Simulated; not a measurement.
Reactions of BGeH6NO2, SMILES `[NH2][GeH2][B](O)O`.

Computed with an electronic-structure code on PBE0-D4/def2-TZVP structures; ΔE is electronic, products minus reactants. CCSD(T)/CBS adds triple-zeta CCSD(T) − MP2 to the extrapolated MP2 energy (def2 sets, frozen cores). This one scheme is used for every species. Functionals use def2-TZVPP. def2 core potentials past Kr. For Ge, Te outer-core shells are correlated without core-valence functions, which leaves a few kJ/mol of doubt a bond. Scalar relativity is left out up to krypton. Each species was taken in one conformer, which may not be the lowest.

| reaction | PBE0-D4 (kcal/mol) | B2PLYP (kcal/mol) |
| --- | --- | --- |
| `[NH2][GeH2][B](O)O` + H₂Te → `OB(O)[TeH]` + `[NH2][GeH3]` | -10.8 | -10.9 |
| `[NH2][GeH2][B](O)O` + `CCS` → `CCSB(O)O` + `[NH2][GeH3]` | -18.3 | -18.1 |
| `[NH2][GeH2][B](O)O` + H₂ → `[NH2][GeH3]` + `OBO` | -8.1 | -10.3 |
| `[NH2][GeH2][B](O)O` + `N[SiH](O)F` → `[NH2][GeH2][O][SiH](N)F` + `OBO` | -17.3 | -19.9 |
| `[NH2][GeH2][B](O)O` + NH₃ → `[NH2][GeH2][NH2]` + `OBO` | -5.4 | -8.1 |
| `[NH2][GeH2][B](O)O` + `N[SiH](N)F` → `[NH2][GeH2][NH][SiH](N)F` + `OBO` | -10.2 | -11.6 |

Q: Give the CCSD(T)/CBS values in the same order. (Estimate.)

A: the program gave: -11.1, -17.9, -8.3, -19.1, -7.0, -11.9 kcal/mol.

Largest T1 diagnostic: 0.013, for `OBO`.

Wall times of runs on species here (2 to 14 atoms): PBE0-D4/def2-TZVPP single point (14 runs), 0.05 to 7.5 s each on 2 to 4 threads, plus one NVIDIA H100 GPU for 3 of the runs; PBE0-D4/def2-TZVP vibrational analysis (10 runs), 0.15 s to 2.2 min each on 2 to 4 threads. They ran on AMD EPYC 7R13 or Intel Xeon Platinum 8259CL (where recorded). Some hosts and some GPUs were shared, and the program was a development build.
